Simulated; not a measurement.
Consider the formal exchange of groups at a Ge–O bond: `B[O][GeH3]` + `CC[SiH](Cl)Cl` → `Cl[SiH](Cl)C[CH2][GeH3]` + `BO`.

Gas-phase electronic energies from the program, PBE0-D4/def2-TZVP geometries. CBS: MP2 limit from def2 TZ/QZ plus the TZ coupled-cluster correction, frozen cores. This one scheme is used for every species. DFT in def2-TZVPP. B3LYP here is the variant with VWN-RPA as its local correlation; programs differ in this. HSE06 is defined as in plane-wave codes. For Ge outer-core shells are correlated without core-valence functions, which leaves a few kJ/mol of doubt a bond. Scalar relativity is left out up to krypton. Each species was taken in one conformer, which may not be the lowest.

| level | ΔE (kJ/mol) | difference from CCSD(T)/CBS |
| --- | --- | --- |
| PBE-D4 | 37.8 | -2.9 |
| revPBE-D4 | 37.3 | -3.4 |
| r2SCAN-D4 | 46.5 | 5.8 |
| B97M-V | 53.3 | 12.6 |
| B3LYP-D4 | 47.2 | 6.5 |
| CAM-B3LYP-D4 | 50.2 | 9.5 |
| ωB97X-V | 47.5 | 6.8 |
| B2PLYP | 53.2 | 12.5 |
| revPBE | 47.2 | 6.5 |
| PBE0 | 44.4 | 3.7 |
| HSE06 | 44.4 | 3.7 |
| BHLYP | 59.5 | 18.8 |
| SCS-MP2/def2-TZVPP | 49.9 | 9.2 |
| CCSD(T)/def2-TZVPP | 44.0 | 3.3 |
| HF/def2-QZVPP | 72.6 | 31.9 |
| SCS-MP2/def2-QZVPP | 49.0 | 8.3 |
| CCSD(T)/CBS | 40.7 | 0 |

Largest T1 diagnostic among the species: 0.014.

In def2-TZVPP, CCSD(T) changes the Hartree–Fock value by −26.6 kJ/mol (the triples alone add −2.6 kJ/mol) and MP2 changes it by −28.0 kJ/mol. At CCSD(T), def2-SVP lies +5.1 kJ/mol from the extrapolated value and def2-TZVPP +3.3 kJ/mol.

CCSD(T)/CBS has its own doubt, a few kJ/mol and more with outer-core shells, so smaller differences from it don't rank the levels.

Wall-clock times of runs on species here (5 to 14 atoms): revPBE-D4/def2-TZVPP single point (4 runs), 0.55 to 8 s each on 2 to 3 threads, plus one NVIDIA H100 GPU for one of the runs; PBE0-D4/def2-TZVP vibrational analysis (3 runs), 13 to 91 s each on 2 to 3 threads, plus one NVIDIA H100 GPU for one of the runs. The processor was Arm Neoverse V1 (where recorded). Some hosts and some GPUs were shared, and the program was a development build.
